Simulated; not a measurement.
V+, configuration [Ar] 3d4 (the NIST ground configuration).

Calculated with a radial shooting solver on a logarithmic mesh with Libxc functionals: non-relativistic Kohn-Sham, PBE, spin-polarised, spherical densities, point nucleus; open shells are filled with parallel spins first.

Energy parts (hartree):
total: -943.44010
kinetic: 942.62651
electron-nucleus: -2234.56422
Hartree: 393.50341
exchange-correlation: -45.00580

Orbitals (lengths in bohr, moments of r in powers of bohr; r(max) is where P^2 peaks):
\begin{tabular}{lrrrr}
orbital & occ. & eigenvalue (hartree) & <r^2> & r(max) \\ \hline
1s down & 1 & -195.7939 & 0.006031 & 0.04410 \\
1s up & 1 & -195.7930 & 0.006031 & 0.04410 \\
2s up & 1 & -21.93901 & 0.1144 & 0.2581 \\
2s down & 1 & -21.89710 & 0.1141 & 0.2580 \\
2p up & 3 & -18.51339 & 0.09332 & 0.2091 \\
2p down & 3 & -18.48182 & 0.09296 & 0.2090 \\
3s up & 1 & -2.67876 & 1.074 & 0.8288 \\
3s down & 1 & -2.55393 & 1.075 & 0.8286 \\
3p up & 3 & -1.75768 & 1.262 & 0.8523 \\
3p down & 3 & -1.63338 & 1.268 & 0.8520 \\
3d up & 4 & -0.36451 & 3.065 & 0.9170 \\
3d down & 0 & -0.24972 & 3.534 & 0.9229 \\
\end{tabular}

The highest occupied level is 3d up at -9.919 eV. For comparison, the ionisation energy in NIST's Atomic Spectra Database is 14.63 eV (measured). In exact Kohn-Sham theory the highest level is minus the ionisation energy, but local and semilocal functionals leave it too shallow, through self-interaction and a potential that decays too fast; potentials with the right tail come closer. The density falls to 0.001 e/bohr^3 at r = 3.61 bohr.

The calculation behind this took 0.12 s of wall time on one thread (processor not recorded).
